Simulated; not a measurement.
Input:

Input:
```yaml
crystal:
  periodic: [false, false, false]
  atoms:
    - {symbol: Ge, position_ang: [-0.00636411, -0.01788243, 1.10493422]}
    - {symbol: Br, position_ang: [1.08381413, -1.62619655, -0.52533801]}
    - {symbol: Br, position_ang: [-1.07799552, 1.64254620, -0.48488756]}
basis:
  gaussian:
    orbitals: STO-3G
total_charge: -1
magnetization: {spin_polarized: true, initial_magnetization: 1}
correlation: {method: fci, electrons: outside_noble_gas}
```

Problem. Which total energy does the run end on?

Solution. -7141.08394 Eh (FCI/STO-3G). The basis has 54 functions.
